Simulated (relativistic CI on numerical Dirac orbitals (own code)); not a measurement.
# Electric-dipole transitions in Rn XXIV

Method of calculation: Dirac-Coulomb-Breit CI, KLI orbitals optimised for each configuration, a model potential for QED, unscaled Slater integrals (own radial code, finite nucleus).

CI space (outside the closed core [Kr] 4d10): 4f¹⁴5s²5p, 4f¹⁴5s5p², 4f¹⁴5s²5d, 4f¹⁴5s5p5d, 4f¹⁴5s²5f, 4f¹³5s²5p², 4f¹⁴5s5p5f, 4f¹⁴5s²5g, 4f¹⁴5p²5d, 4f¹⁴5s²6s, 4f¹⁴5s5d², 4f¹⁴5s5p5g, 4f¹³5s²5p5d, 4f¹⁴5s²6p, 4f¹⁴5p²6s, 4f¹⁴5s5p6s, 4f¹⁴5s5d6s, 4f¹⁴5s²6d, 4f¹⁴5s5p6p, 4f¹⁴5p³, 4f¹³5p⁴, 4f¹⁴5p5d², 4f¹⁴5d³, 4f¹⁴5d²5f, 4f¹³5p²5d², 4f¹⁴5p5f², 4f¹⁴5d5f², 4f¹⁴5f³, 4f¹³5p²5f², 4f¹⁴5p²5f, 4f¹³5p³5f, 4f¹⁴5s5d5f. Double excitations out of closed p, d and f shells are left out; levels of such configurations are missing from the list, as are those of other unlisted configurations, and high levels can miss mixing partners. These lack a partner that the ground configuration has and come out too high: 4f¹³5s²5p5d, 4f¹⁴5s²5g, 4f¹⁴5s²6s, 4f¹⁴5s²6p, 4f¹⁴5s²6d.

```csv
λ vac (nm),Lower,Upper,A (s⁻¹),gf,Branching (%)
8.9516,4f¹³5s²5p² ²F°5/2 [9],4f¹³5s²5p5d ²F5/2 [103],6.58e+11,4.74e+00,93.2
8.9519,4f¹³5s²5p² ²F°7/2 [8],4f¹³5s²5p5d ²F7/2 [88],6.56e+11,6.30e+00,93.2
9.0323,4f¹³5s²5p² ²F°7/2 [8],4f¹³5s²5p5d ²G9/2 [86],6.47e+11,7.91e+00,94.1
9.0388,4f¹³5s²5p² ²F°5/2 [9],4f¹³5s²5p5d ⁴H7/2 [101],6.34e+11,6.21e+00,92.2
9.0916,4f¹³5s²5p² ²F°7/2 [8],4f¹³5s²5p5d ⁴D5/2 [82],3.95e+11,2.94e+00,90.4
9.1819,4f¹³5s²5p² ²H°11/2 [19],4f¹³5s²5p5d ²I13/2 [140],6.16e+11,1.09e+01,99.5
9.1925,4f¹³5s²5p² ²G°9/2 [23],4f¹³5s²5p5d ⁴G11/2 [152],4.45e+11,6.76e+00,77.8
9.2730,4f¹⁴5s5p² ⁴P1/2 [3],4f¹⁴5s5p5d ⁴D°3/2 [34],6.27e+11,3.23e+00,95.9
9.2881,4f¹⁴5s²5p ²P°1/2 [1],4f¹⁴5s²5d ²D3/2 [10],6.02e+11,3.11e+00,100.0
9.4191,4f¹⁴5s5p² ²D3/2 [6],4f¹⁴5s5p5d ²F°5/2 [61],3.64e+11,2.91e+00,84.6
9.4672,4f¹⁴5p³ ²P°3/2 [15],4f¹⁴5p²5d ²D5/2 [121],5.34e+11,4.31e+00,86.4
9.4695,4f¹⁴5s5p² ²D5/2 [5],4f¹⁴5s5p5d ⁴F°7/2 [58],4.64e+11,4.99e+00,98.0
9.5416,4f¹⁴5s5p² ²D5/2 [5],4f¹⁴5s5p5d ⁴D°5/2 [55],3.31e+11,2.71e+00,57.4
10.497,4f¹⁴5s²5d ²D3/2 [10],4f¹⁴5s²5f ²F°5/2 [77],3.66e+11,3.63e+00,40.5
11.073,4f¹⁴5s²5d ²D3/2 [10],4f¹⁴5s5p5d ²D°5/2 [69],4.91e+11,5.42e+00,61.6
11.573,4f¹⁴5s²5d ²D5/2 [12],4f¹⁴5s²5f ²F°7/2 [78],7.51e+11,1.21e+01,95.0
11.745,4f¹⁴5s²5p ²P°3/2 [2],4f¹⁴5s5p² ²P3/2 [14],4.83e+11,4.00e+00,97.0
11.855,4f¹⁴5s²5f ²F°7/2 [78],4f¹⁴5s5p5f ²G9/2 [285],1.04e+12,2.19e+01,86.8
11.900,4f¹³5s²5p² ²G°9/2 [52],4f¹³5s²5p5d ²I11/2 [213],4.98e+11,1.27e+01,85.9
11.902,4f¹³5s²5p² ⁴G°11/2 [43],4f¹³5s²5p5d ²I13/2 [194],5.00e+11,1.49e+01,86.6
11.993,4f¹⁴5s5p² ⁴P5/2 [11],4f¹⁴5s5p5d ²F°7/2 [64],2.35e+11,4.06e+00,74.6
12.007,4f¹⁴5s5p² ²P3/2 [14],4f¹⁴5p³ ²P°3/2 [80],6.05e+11,5.23e+00,70.0
12.072,4f¹⁴5s5p² ²P3/2 [14],4f¹⁴5s²5f ²F°5/2 [77],3.30e+11,4.33e+00,36.5
12.249,4f¹⁴5s²5p ²P°3/2 [2],4f¹⁴5s²5d ²D5/2 [12],3.63e+11,4.90e+00,100.0
12.387,4f¹⁴5s5p² ²P1/2 [7],4f¹⁴5s5p5d ²P°3/2 [42],3.39e+11,3.12e+00,56.9
12.395,4f¹⁴5s5p² ²D3/2 [6],4f¹⁴5p³ ²D°5/2 [40],2.73e+11,3.78e+00,80.3
12.418,4f¹³5s²5p² ⁴F°9/2 [16],4f¹³5s²5p5d ⁴G11/2 [89],2.39e+11,6.62e+00,95.4
12.584,4f¹⁴5s5p² ⁴P3/2 [4],4f¹⁴5s5p5d ⁴P°5/2 [36],1.79e+11,2.55e+00,98.5
12.690,4f¹³5s²5p² ²H°11/2 [19],4f¹³5s²5p5d ⁴I13/2 [91],1.73e+11,5.86e+00,100.0
12.796,4f¹⁴5s5p² ²D5/2 [5],4f¹⁴5s5p5d ⁴F°7/2 [38],1.43e+11,2.81e+00,94.4
```

Terms are leading LS components. Brackets give the number of a level in order of energy, since labels repeat. The list gives strong lines, with weight on those to low levels, without lines whose two gauges differ by over a factor of 2.5, among the lowest 400 of 4355 levels, so that lines to higher ones, which can be the strongest, are missing. Levels whose partners in the same complex of configurations lie outside the list can be far off, and so can their lines. Rates are taken at the computed energies, electric ones in the length gauge.

At this charge energies of transitions that change n are usually good to better than 1 %, and those within a shell (Δn = 0) to a few per cent.

LS names give the leading component of a level, which can be under half, so a name can repeat, a term be missing and a line seem to break the LS rules.

Time and hardware: the calculation behind this needed 6.5 s of wall time on one thread of Arm Neoverse V2. The host was shared with other jobs, which can slow a run.
